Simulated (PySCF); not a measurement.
# Curvature of the energy in the electron number along group 16, charge +1

Calculated with PySCF 2.14, in def2-TZVPPD, non-relativistic, def2-TZVPPD with the def2 core potential (28 electrons), ECP, def2-TZVPPD with the def2 core potential (60 electrons), ECP: one orbital is emptied in steps, and each cell gives the departure of E from the straight line at half an electron, in eV (from a cubic fit). The exact functional gives zero.

```json
{"species": "O+", "orbital": "2p alpha", "LDA": "-2.32", "PBE": "-2.24", "r2SCAN": "-2.01", "PBE0": "-1.59", "BHandHLYP": "-0.94", "LC-wPBE": "-0.91", "wB97X": "-0.93", "UHF": "0.38"}
{"species": "S+", "orbital": "3p alpha", "LDA": "-1.39", "PBE": "-1.35", "r2SCAN": "-1.23", "PBE0": "-0.97", "BHandHLYP": "-0.60", "LC-wPBE": "-0.24", "wB97X": "-0.33", "UHF": "0.18"}
{"species": "Te+", "orbital": "5p alpha", "LDA": "-1.09", "PBE": "-1.06", "r2SCAN": "-0.98", "PBE0": "-0.76", "BHandHLYP": "-0.50", "LC-wPBE": "-0.09", "wB97X": "-0.17", "UHF": "0.11"}
{"species": "Po+", "orbital": "6p alpha", "LDA": "-1.04", "PBE": "-1.01", "r2SCAN": "-0.93", "PBE0": "-0.73", "BHandHLYP": "-0.48", "LC-wPBE": "-0.07", "wB97X": "-0.15", "UHF": "0.10"}
```

Estimate the missing row, Se+.

The calculation gives LDA -1.26; PBE -1.22; r2SCAN -1.14; PBE0 -0.88; BHandHLYP -0.56; LC-wPBE -0.17; wB97X -0.25; UHF 0.14.

How does the mean departure depend on the functional?

LDA -1.42 eV; PBE -1.38 eV; r2SCAN -1.26 eV; PBE0 -0.98 eV; BHandHLYP -0.62 eV; LC-wPBE -0.30 eV; wB97X -0.37 eV; UHF 0.18 eV. Semilocal functionals are convex (delocalisation error), Hartree-Fock is concave or straight, and exact exchange removes curvature roughly in proportion to its share, so among the functionals the range-separated hybrids usually come closest to zero.

No spin-orbit coupling is included.

Run times: 40 timed runs behind this took 0.14 to 15 s of wall time each (median 3.3 s), on one thread of Arm Neoverse V1 or Arm Neoverse V2. The hosts were shared with other jobs, which can slow a run.
